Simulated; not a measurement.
Results of a calculation; reference values are marked as such.
Ce II, 57 electrons, occupied as [Xe] 4f1 5d2. Level of theory: scalar-relativistic Kohn-Sham, r2SCAN, spin-polarised, spherical densities, finite nucleus; open shells are filled with parallel spins first (spin-orbit coupling, left out, can overturn this in heavy ions); meta-GGA in the generalised Kohn-Sham scheme; Fermi nuclear charge, rms radius 4.8771 fm (a radial shooting solver on a logarithmic mesh with Libxc functionals).

Local quantities along the radius. ELF = 1/(1 + alpha^2) is the electron localisation function; alpha = (tau - tau_W)/tau_unif compares the Pauli kinetic energy density with that of the uniform gas (summed over spins). tau is taken from the large components.

```
   r/bohr * ELF (the largest magnitude, 0.999, reaches the edge; | marks zero)
 0.002154 |                                                      *
 0.002942 |                                                      *
 0.003988 |                                                      *
 0.005404 |                                                      *
 0.007324 |                                                      *
 0.009926 |                                                      *
  0.01345 |                                                    *
  0.01838 |                                               *
  0.02491 |                                *
  0.03376 |                 *
  0.04575 |                      *
    0.062 |                                     *
  0.08403 |                                       *
   0.1148 |                       *
   0.1556 |                    *
   0.2109 |                                      *
   0.2858 |                                     *
   0.3873 |           *
   0.5249 |                              *
   0.7114 |                                        *
   0.9718 |                  *
    1.317 |                     *
    1.785 |                                       *
    2.419 |                            *
    3.279 |         *
    4.443 |  *
     6.07 |*
    8.227 *
```

On this mesh the ELF has minima near r = 0.039, 0.13, 0.39, 1.1 bohr, which separate the shells, and maxima near 0.072 (0.74), 0.25 (0.76), 0.61 (0.75), 1.8 (0.73).

Time and hardware: the run behind this needed 0.2 s of wall time on one thread of Arm Neoverse V2. The host was shared with other jobs, which can slow a run.
